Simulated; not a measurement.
```yaml
crystal:
  periodic: [false, false, false]
  atoms:
    - {symbol: Ru, position_ang: [-0.634995, -0.149353, -0.007170]}
    - {symbol: C, position_ang: [0.664460, -0.993621, 1.724081]}
    - {symbol: C, position_ang: [-0.707798, -0.965080, 2.154782]}
    - {symbol: C, position_ang: [-1.131598, 0.387010, 2.171610]}
    - {symbol: C, position_ang: [-0.026297, 1.201081, 1.739091]}
    - {symbol: C, position_ang: [1.112382, 0.350823, 1.565953]}
    - {symbol: H, position_ang: [1.274781, -1.892936, 1.625789]}
    - {symbol: H, position_ang: [-1.317518, -1.836919, 2.399500]}
    - {symbol: H, position_ang: [-2.128073, 0.748355, 2.433215]}
    - {symbol: H, position_ang: [-0.034152, 2.290112, 1.671325]}
    - {symbol: H, position_ang: [2.113994, 0.666445, 1.273888]}
    - {symbol: C, position_ang: [0.858114, 0.935587, -1.703589]}
    - {symbol: C, position_ang: [-0.570324, 1.047657, -1.895318]}
    - {symbol: C, position_ang: [-1.089173, -0.273439, -2.115621]}
    - {symbol: C, position_ang: [-0.011435, -1.194909, -1.886573]}
    - {symbol: C, position_ang: [1.197811, -0.423834, -1.701335]}
    - {symbol: H, position_ang: [1.537436, 1.771797, -1.529746]}
    - {symbol: H, position_ang: [-1.125329, 1.981241, -2.002771]}
    - {symbol: H, position_ang: [-2.110730, -0.528613, -2.405868]}
    - {symbol: H, position_ang: [-0.061824, -2.280151, -1.988636]}
    - {symbol: H, position_ang: [2.190260, -0.841251, -1.522586]}
basis:
  gaussian: {orbitals: def2-TZVP, initial_orbitals: start.molden}
total_charge: 1
magnetization: {spin_polarized: true, initial_magnetization: 3}
hamiltonian: {xc: {name: wB97M-V}}
scf: {omitted_lower_state_checks: [starts]}
output: {orbitals: {seedname: orbitals}}
```

The file start.molden holds the orbitals of an earlier run on this structure, at another level or in another basis.

```sh
$ dft run in.yaml --threads 4 --pin off --events-out ev --progress --plain --max-ram 6963MiB
```

Q: Does this run fit into the memory that it is given?

A: No. It has 410 basis functions, and the program plans for 8 GiB where 7 GiB are given.

The wB97M-V/def2-TZVP single point behind this (21 atoms in its input) lasted 8.5 s of wall time on 4 threads of Intel Xeon at 2.6 GHz. The host was shared, and the program was a development build.
